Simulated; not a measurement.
Am VI, 90 electrons, occupied as [Rn] 5f4. Method: non-relativistic Kohn-Sham, PBE, spin-unpolarised, spherical densities, point nucleus; relativity is left out, which matters for an element this heavy; computed with a radial shooting solver on a logarithmic mesh with Libxc functionals.

Local quantities along the radius. ELF = 1/(1 + alpha^2) is the electron localisation function; alpha = (tau - tau_W)/tau_unif compares the Pauli kinetic energy density with that of the uniform gas.

r (bohr)     ELF    alpha
0.000705   0.999  0.02427
0.0008207  0.999  0.02500
0.0009478  0.999  0.02583
0.001095   0.999  0.02681
0.001264   0.999  0.02800
0.001472   0.999  0.02952
0.0017     0.999  0.03130
0.001963   0.999  0.03349
0.002267   0.999  0.03621
0.002618   0.998  0.03963
0.003048   0.998  0.04426
0.00352    0.998  0.04998
0.004065   0.997  0.05752
0.004695   0.995  0.06764
0.005465   0.993  0.08244
0.006312   0.990   0.1023
0.007289   0.983   0.1311
0.008418   0.971   0.1736
0.009722   0.946   0.2381
0.01132    0.894   0.3441
0.01307    0.800   0.4992
0.0151     0.655   0.7253
0.01743    0.493    1.015
0.0203     0.371    1.303
0.02344    0.335    1.410
0.02707    0.378    1.282
0.03126    0.486    1.028
0.0361     0.609   0.8005
0.04203    0.692   0.6668
0.04854    0.701   0.6524
0.05606    0.637   0.7547
0.06474    0.513   0.9735
0.07537    0.402    1.219
0.08704    0.400    1.226
0.1005     0.502   0.9967
0.1161     0.626   0.7735
0.1341     0.672   0.6991
0.1561     0.585   0.8419
0.1803     0.408    1.205
0.2082     0.332    1.417
0.2404     0.453    1.099
0.2799     0.650   0.7332
0.3232     0.725   0.6162
0.3733     0.659   0.7189
0.4311     0.432    1.146
0.4979     0.259    1.690
0.5796     0.380    1.278
0.6694     0.633   0.7622
0.7731     0.694   0.6638
0.8928     0.575   0.8603
1.039      0.373    1.296
1.2        0.318    1.463
1.386      0.450    1.106
1.601      0.639   0.7511
1.849      0.721   0.6214
2.153      0.674   0.6952
2.486      0.494    1.011
2.871      0.227    1.845
3.316      0.054    4.205
3.86       0.006    13.01
4.458      0.000    49.74
5.148      0.000    255.3

On this mesh the ELF has minima near r = 0.023, 0.087, 0.21, 0.50, 1.2 bohr, which separate the shells, and maxima near 0.049 (0.70), 0.13 (0.67), 0.32 (0.72), 0.77 (0.69), 1.8 (0.72).

The run behind this took 0.13 s (wall time) on one thread (processor not recorded).
